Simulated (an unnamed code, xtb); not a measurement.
# C4H8SSi: 6 structures ranked

6 gas-phase structures of C4H8SSi, from a drawn sample of its isomers (lower ones may exist). Each was relaxed with GFN2-xTB; where two conformers were screened, the lower at r2SCAN-D4/def2-SVP is listed:

A. `[SiH3]S[C@]12C[C@H]1C2`, a singlet
B. `C[Si@@H]1CC=CS1`, a singlet
C. `CC#C[SiH2]SC`, a singlet
D. `C1=CSC[SiH2]C1`, a singlet
E. `C=C[C@@H]1CS[SiH2]1`, a singlet
F. `C1=CSCC[SiH2]1`, a singlet

Problem. Make a reasoned guess at their ranking by r2SCAN-D4/def2-SVP single-point energy.

Solution. Calculated order at r2SCAN-D4/def2-SVP: B (0.0), F (101.6), D (106.1), E (126.9), C (155.1), A (240.1) kJ/mol.

Energies above the lowest of each column, in kJ/mol; the last columns are at B3LYP-D3(BJ)/def2-SVP geometries and were run for some of them only (a dash: not run or not comparable):

```
structure  GFN2-xTB  HF/STO-3G  r2SCAN-D4/def2-SVP  B3LYP-D3(BJ)/def2-SVP  CCSD(T)/def2-SVP + ΔMP2/def2-TZVPP
        B       0.0        0.0                 0.0                    0.0                                 0.0
        F      77.3       93.4               101.6                   96.6                               105.7
        D      83.1       96.8               106.1                  100.8                               109.8
        E      43.3      168.7               126.9                      –                                   –
        C      92.9      195.6               155.1                      –                                   –
        A     111.7      311.3               240.1                      –                                   –
```

Every level run on B puts it lowest or level with the lowest. Some further structures that were screened fall inside this span and aren't listed. Flexible structures stand in one conformer each, not always the lowest. Frequencies (GFN2-xTB) were run for B, D, F alone. ΔMP2 is the change of the MP2 energy from the smaller to the larger basis.

Over these structures GFN2-xTB departs from r2SCAN-D4/def2-SVP by 37.8 kJ/mol on average once a common shift is removed. The r2SCAN-D4/def2-SVP energy: about 2 s on a shared host (unnamed code).

Hardware used for the timed runs behind this: 4 threads of Arm Neoverse V1. The machines were shared with other jobs. The unnamed code was a development build.
